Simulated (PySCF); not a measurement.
**Solvent effects on NMR parameters**

Atom-mapped SMILES (the numbers label the heavy atoms): `[CH3:1][C:2]([CH3:3])([CH3:4])[CH2:5][CH2:6][C:7](=[O:8])[F:9]`. Each H is labelled by its parent atom.

GIAO PBE0/pcSseg-1 in PySCF 2.14.0 with density-fitted response routines on one PBE0-D3(BJ)/def2-SVP conformer, non-relativistic, equivalent nuclei averaged. Solvents enter as an IEF-PCM continuum (chloroform with ε = 4.7, acetone with ε = 20.5) around the gas-phase geometry. Shifts are referred to TMS, CFCl3 computed in the same medium.

Gas phase, δ in ppm: C7 172.9, C5 36.8, C2 30.4, C1/C3/C4 30.1, C6 28.9, F9 51.5, H(C6) 2.28, H(C5) 1.48, H(C1)/H(C3)/H(C4) 0.87. Dipole moment 2.87 D.

Problem. How does each δ change in the continuum?

Solution. 
```tsv
atoms	environment	Δδ, chloroform	Δδ, acetone
C7	carbonyl carbon	+3.7	+5.0
C5	sp3 CH2	+0.7	+1.0
C2	quaternary sp3 carbon	+0.9	+1.2
C1/C3/C4	methyl carbon	+0.2	+0.3
C6	sp3 CH2 α to a carbonyl	+1.0	+1.4
F9	fluorine bonded to C	-1.0	-1.0
H(C6)	hydrogen on an sp3 CH2 α to a carbonyl	+0.24	+0.33
H(C5)	hydrogen on an sp3 CH2	+0.02	+0.02
H(C1)/H(C3)/H(C4)	hydrogen on a methyl carbon	-0.01	-0.01
```

Changes are relative to the gas phase. The dipole moment becomes 3.39 D in chloroform, 3.59 D in acetone.

Problem. Which of the listed nuclei move most (in ppm), and what does the model miss? (N and O are left out, as their reference compounds move with the solvent too.)

Solution. C7 (carbonyl carbon, +5.0 ppm) in acetone. A continuum only polarises the solute; specific hydrogen bonds, the anisotropy of aromatic solvents and changes of geometry or conformer are outside it.

Run times: 3 timed runs behind this (PBE0/pcSseg-1 NMR shielding; inputs of 22 atoms) needed 33 to 36 s of wall time each, on one thread of Arm Neoverse V2. The hosts were shared, so the times are rough.
